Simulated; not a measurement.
`C[O][In]([F])[SH]` and `C[O][Ga]([F])[SH]` differ in one element.

PBE0-D4/def2-TZVP geometries, multiplicity 1. Each molecule was computed in one conformer, which needn't be the lowest.

Elements past krypton have def2 core potentials. Scalar relativity is left out up to krypton.

```
                               property  `C[O][In]([F])[SH]`
      HOMO energy (PBE/def2-TZVPP) / eV                -6.39
     LUMO energy (PBE0/def2-TZVPP) / eV                -2.14
    HOMO energy (B3LYP/def2-TZVPP) / eV                -7.63
  HOMO energy (ωB97M-V/def2-TZVPP) / eV               -10.18
    HOMO–LUMO gap (PBE/def2-TZVPP) / eV                 3.36
HOMO–LUMO gap (ωB97M-V/def2-TZVPP) / eV                 9.96
```

Task: Give the same properties after the change, and the shifts. (Best estimate.)

Result: Computed: 
```json
{"property": "HOMO energy (PBE/def2-TZVPP) / eV", "`C[O][Ga]([F])[SH]`": "-6.62", "shift": "-0.23"}
{"property": "LUMO energy (PBE0/def2-TZVPP) / eV", "`C[O][Ga]([F])[SH]`": "-1.12", "shift": "1.02"}
{"property": "HOMO energy (B3LYP/def2-TZVPP) / eV", "`C[O][Ga]([F])[SH]`": "-7.77", "shift": "-0.14"}
{"property": "HOMO energy (ωB97M-V/def2-TZVPP) / eV", "`C[O][Ga]([F])[SH]`": "-10.26", "shift": "-0.08"}
{"property": "HOMO–LUMO gap (PBE/def2-TZVPP) / eV", "`C[O][Ga]([F])[SH]`": "4.54", "shift": "1.18"}
{"property": "HOMO–LUMO gap (ωB97M-V/def2-TZVPP) / eV", "`C[O][Ga]([F])[SH]`": "11.02", "shift": "1.06"}
```

With PBE0 the HOMO falls by 0.15 eV and the LUMO rises by 1.02 eV, so the gap widens by about 1.17 eV. PBE moves the HOMO by -0.23 eV and ωB97M-V by -0.08 eV.

B3LYP here is the variant with VWN-RPA as its local correlation; programs differ in this.

Positive LUMOs are unbound, so they and the gaps depend on the basis.

Wall times of runs on species here (9 atoms): PBE0-D4/def2-TZVPP single point (2 runs), 2.5 to 4.6 s each on 2 to 4 threads; B97M-V/def2-TZVPP single point (2 runs), 7 to 12 s each on 2 to 4 threads; PBE0-D4/def2-TZVP relaxation (2 runs), 14 s to 1.8 min each on 2 to 4 threads, plus one NVIDIA H100 GPU for one of the runs; PBE0-D4/def2-TZVP vibrational analysis (2 runs), 81 s to 2 min each on 2 to 4 threads, plus one NVIDIA H100 GPU for one of the runs. They ran on AMD EPYC 7R13 or Intel Xeon at 2.8 GHz. The hosts and some GPUs were shared, and the program was a development build.
